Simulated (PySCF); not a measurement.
## [Fe(NCS)6]4-: what the settings change

[Fe(NCS)6]4- holds Fe(II), d6, at total charge -4. The structure is a PBE0-D3(BJ)/def2-SVP, IEF-PCM water geometry optimised for multiplicity 5; coordination octahedral, point group C1, metal–donor distances 2.16–2.18 Å.

```
19

Fe    0.0000    0.0000    0.0000
N     2.1716    0.0080    0.0085
C     3.3483    0.0455    0.0138
S     4.9850    0.0960    0.0187
N    -2.1740    0.0111    0.0003
C    -3.3509   -0.0197    0.0088
S    -4.9875   -0.0638    0.0205
N     0.0015    2.1769    0.0044
C    -0.0405    3.3531    0.0199
S    -0.0917    4.9906    0.0399
N     0.0046   -2.1669    0.0068
C     0.0443   -3.3438    0.0040
S     0.0989   -4.9807   -0.0011
N     0.0047    0.0068    2.1671
C     0.0277   -0.0035    3.3447
S     0.0563   -0.0158    4.9774
N    -0.0035    0.0093   -2.1582
C    -0.0240    0.0205   -3.3355
S    -0.0516    0.0377   -4.9687
```

Method (PySCF 2.14, density fitting): CASSCF(6,5) with orbitals averaged over all microstates of the shell, strongly contracted NEVPT2 on the averaged canonical orbitals; basis x2c-TZVPall on the metal, x2c-SVPall elsewhere; spin-free X2C; IEF-PCM water; spin-orbit coupling by state interaction with the mean-field operator over all roots.

Base run: NEVPT2 ground state 5T2g-like, next 5T2g-like at 29, then 5T2g-like at 34 cm⁻¹, 10Dq(CASSCF) 7923, B(CASSCF) 1131, ζ 405 cm⁻¹, μeff(300 K) 5.68 μB.

Q: What happens with orbitals averaged over the highest spin alone?

A: NEVPT2 ground state 5T2g-like, next 5T2g-like at 31, then 5T2g-like at 36 cm⁻¹, 10Dq(CASSCF) 7961, B(CASSCF) 1152, ζ 411 cm⁻¹, μeff(300 K) 5.69 μB.

5T2g-like (29 cm⁻¹), 5T2g-like (34 cm⁻¹) lie within 300 cm⁻¹ of 5T2g-like at NEVPT2 level, inside the method's error: they are parts of one split term, whose order is undecided, and g values and low-temperature moments can hang on it. NEVPT2 lifts 5Eg-like from 8459 to 10335 cm⁻¹; on the d shell alone it tends to overshoot states that fill the eg-type orbitals. The geometry optimisation stopped short of its thresholds.

Run times: of two timed runs behind this (inputs of 19 atoms), the shorter needed 2.5 min of wall time and the longer 2.6 min, on one thread of Arm Neoverse V1. The hosts were shared with other jobs.
